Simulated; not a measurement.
Br$_{2}$H$_{2}$O$_{2}$Sn, SMILES `[OH][Sn]([OH])([Br])[Br]`. Charge 0, multiplicity 1. Sn takes the def2 core potential.

```csv
atom,x (Å),y (Å),z (Å)
O1,0.3032,-0.4754,-1.5343
Sn2,-0.2761,0.1706,0.2032
O3,1.3559,0.6141,1.1421
Br4,-1.6405,2.1882,0.0539
Br5,-1.5506,-1.5921,1.3380
H6,-0.3106,-1.0960,-1.9377
H7,2.1188,0.1906,0.7348
```

(1) What are the harmonic wavenumbers in cm⁻¹ at PBE0-D4/def2-TZVP (finite differences of forces, unscaled)? (An estimate is asked.)

(2) Is this a minimum?

(3) Give the ideal-gas thermochemistry at 298.15 K and 1 bar (rigid rotor, harmonic oscillator; point group C1, symmetry number 1).

(4) And at 400, 500, 600, 800 and 1000 K?

(5) Rotational constants (cm⁻¹)?

Answers

(1) Computed: 63, 88, 119, 142, 146, 158, 198, 254, 288, 644, 659, 865, 896, 3863, 3880.

(2) Yes, all 15 modes are real.

(3) Zero-point energy 73.3 kJ/mol; H(298) − E = 99.2 kJ/mol; entropy 416.2 J/(mol·K), of which translation 180.5, rotation 128.4, vibration 107.3; G(298) − E = -24.9 kJ/mol. Modes under 100 cm⁻¹ are hindered rotations or soft bends, so the harmonic entropy is rough.

(4) 
```tsv
T (K)	H − E (kJ/mol)	S (J/mol/K)	G − E (kJ/mol)
400	111.4	451.5	-69.2
500	124.1	479.8	-115.8
600	137.2	503.6	-165.0
800	164.1	542.3	-269.7
1000	191.8	573.1	-381.4
```

(5) 0.04934, 0.02341, 0.0188.

Wall-clock times of runs on this molecule (7 atoms): PBE0-D4/def2-TZVP relaxation, 2 min; PBE0-D4/def2-TZVP vibrational analysis, 3.4 min. They ran on 4 threads of Arm Neoverse V2. The hosts were shared, so the times are rough. The program was a development build.
